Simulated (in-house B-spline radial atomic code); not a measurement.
Cn⁷⁺. Computed with a B-spline radial atomic code. Model: all-electron spherical atom, spin shells full or empty, radial basis limit, no spin-orbit coupling, Breit or QED, empty-state partial waves extrapolated as (l+1/2)^-4, RPA, G0W0 and static COHSEX of the highest shell as one setting changes (uncorrelated shells keep exact exchange).

Configuration taken from the isoelectronic series.

Without the two-electron picture change, core correlation of heavy ions comes too large.

Given: element Cn; charge 7; filled core Rn; hamiltonian one-electron scalar X2C; mean-field start r2SCAN; highest l of empty states 9; nuclear rms radius 6.0716 fm; highest mean-field shell 6d up.

Shell: 5f 7 7, 6d 5 0 (electrons up and down).

```csv
lowest nl shells left uncorrelated,RPA correlation energy (hartree),G0W0 level (eV),G0W0 minus most complete (meV),COHSEX level (eV),linearised minus solved G0W0 (meV)
0,-10.322,-104.4,0,-107.18,-119.4
1,?,?,?,?,?
2,-9.6108,-104.4,0.3,-107.18,-119.4
3,-8.8998,-104.4,0.9,-107.18,-119.3
4,-8.687,-104.4,1.3,-107.18,-119.3
5,-8.019,-104.4,2.2,-107.18,-119.3
6,-6.8804,-104.39,4.9,-107.17,-119.1
7,-6.6876,-104.39,5,-107.17,-119.1
8,?,?,?,?,?
9,-5.0406,-104.4,-5.7,-107.19,-119.7
10,-3.4935,-104.36,33,-107.1,-117.3
11,-3.3413,-104.37,32.4,-107.1,-117.3
12,-2.8447,-104.37,24.5,-107.13,-117.8
13,-1.9512,-104.41,-15.3,-107.18,-121.3
14,-1.7638,-104.41,-12.5,-107.18,-123.3
15,-0.4394,-104.16,235.9,-106.47,-112.7
16,-0.12771,-104.13,262.7,-106.12,-122.7
```

Problem. What follows for lowest nl shells left uncorrelated = 1?

Solution. RPA correlation energy -9.8699 hartree; G0W0 level -104.4 eV; G0W0 minus most complete 0 meV; COHSEX level -107.18 eV; linearised minus solved G0W0 -119.4 meV.

Problem. What follows for lowest nl shells left uncorrelated = 8?

Solution. RPA correlation energy -6.0971 hartree; G0W0 level -104.39 eV; G0W0 minus most complete 5.4 meV; COHSEX level -107.17 eV; linearised minus solved G0W0 -119.1 meV.

Timing: 17 timed runs behind this needed 2.5 to 19 s of wall time each (median 10 s), on one thread of Arm Neoverse N1. The hosts were shared with other jobs.
